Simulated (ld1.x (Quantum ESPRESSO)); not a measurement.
What one change does to a pseudopotential (astatine (At), PAW)

At (Z = 85), PAW, made with ld1.x (Quantum ESPRESSO) 7.5 (PBE, scalar-relativistic). Core [Kr] 4d10 4f14, reference 5s2 5p6 5d10 6s2 6p3 (charge +2). Waves: 5s (bound): rcut 1.10, rcutus 1.25 bohr; 6s (bound): rcut 1.10, rcutus 1.25 bohr; 5p (bound): rcut 1.15, rcutus 1.40 bohr; 6p (bound): rcut 1.15, rcutus 1.40 bohr; 5d (bound): rcut 1.10, rcutus 1.50 bohr; 5d channel at -2.65 Ry: rcut 1.10, rcutus 1.50 bohr. Local part: all-electron potential smoothed inside 1.30 bohr (lloc = -2). Core correction: a·sin(br)/r model core, default radius (ld1.x builds one for every PAW set, though the input has nlcc=.false.). Augmentation charge: BESSEL, radius 1.25 bohr.

All-electron outer shells of the reference configuration (PBE, scalar-relativistic, ld1.x):

```json
{"shell": "4f", "level (eV)": "-213.73", "outermost node (bohr)": "–", "outermost maximum (bohr)": "0.33"}
{"shell": "5s", "level (eV)": "-205.69", "outermost node (bohr)": "0.43", "outermost maximum (bohr)": "0.74"}
{"shell": "5p", "level (eV)": "-135.97", "outermost node (bohr)": "0.46", "outermost maximum (bohr)": "0.82"}
{"shell": "5d", "level (eV)": "-58.65", "outermost node (bohr)": "0.49", "outermost maximum (bohr)": "0.97"}
{"shell": "6s", "level (eV)": "-37.24", "outermost node (bohr)": "0.93", "outermost maximum (bohr)": "1.68"}
{"shell": "6p", "level (eV)": "-23.07", "outermost node (bohr)": "1.07", "outermost maximum (bohr)": "2.08"}
```

Change: core correction a·sin(br)/r model core inside 1.56 bohr.

Cutoffs: the cutoffs (Ry, on a coarse ladder) from which the occupation-weighted sum of valence levels, in a spherical-Bessel basis at the reference potential, stays within 10 and 1 mRy of its value at 400 Ry; they do not see the model core or the augmentation charge, which bear on the density cutoff. Errors are all-electron minus pseudo energies relative to the spin-unpolarised reference configuration.

Problem. Predict the effect on cutoff, ghosts and configuration errors.

Solution. The potential gets neither clearly harder nor softer (80 Ry and 140 Ry → 80 Ry and 140 Ry); the errors of the 7 common tests hardly move; neither file shows a bound ghost. The default core radius of the base comes out at 0.63 bohr. A wider model core is smoother and lowers the density cutoff, which this test does not measure.

| quantity | base | changed |
| --- | --- | --- |
| cutoff, loose | 80 Ry | 80 Ry |
| cutoff, tight | 140 Ry | 140 Ry |
| bound ghosts | none | none |
| error for 5s2 5p6 5d10 6s2 6p5, meV [ΔE -29.19 eV] | +13 | +13 |
| error for 5s2 5p6 5d10 6s2 6p4, meV [ΔE -18.70 eV] | +8.3 | +8.4 |
| error for 5s2 5p6 5d10 6s2 6p2, meV [ΔE 27.63 eV] | -12 | -12 |
| error for 5s2 5p6 5d9 6s2 6p5, meV [ΔE 17.18 eV] | -3.3 | -3.1 |
| error for 5s2 5p6 5d9 6s2 6p6, meV [ΔE 5.56 eV] | +1.8 | +2.0 |
| error for 5s2 5p6 5d10 6s2 6p1, meV [ΔE 64.74 eV] | -29 | -29 |
| error for 5s2 5p6 5d10 6s1 6p6, meV [ΔE -16.32 eV] | +16 | +16 |
| s: phases at 1.65 bohr within 0.05 rad from the reference energy up to (Ry; the scan ends near 5) | to the end of the scan | to the end of the scan |
| p: phases at 1.65 bohr within 0.05 rad from the reference energy up to (Ry; the scan ends near 5) | to the end of the scan | to the end of the scan |
| d: phases at 1.65 bohr within 0.05 rad from the reference energy up to (Ry; the scan ends near 5) | to the end of the scan | to the end of the scan |
| lowest overlap eigenvalue by channel | s 0.18, p 0.11, d 0.68 | s 0.18, p 0.11, d 0.68 |

Cost: of two timed runs behind this, the shorter took 4.1 s of wall time and the longer 4.3 s, on one thread (processor not recorded).
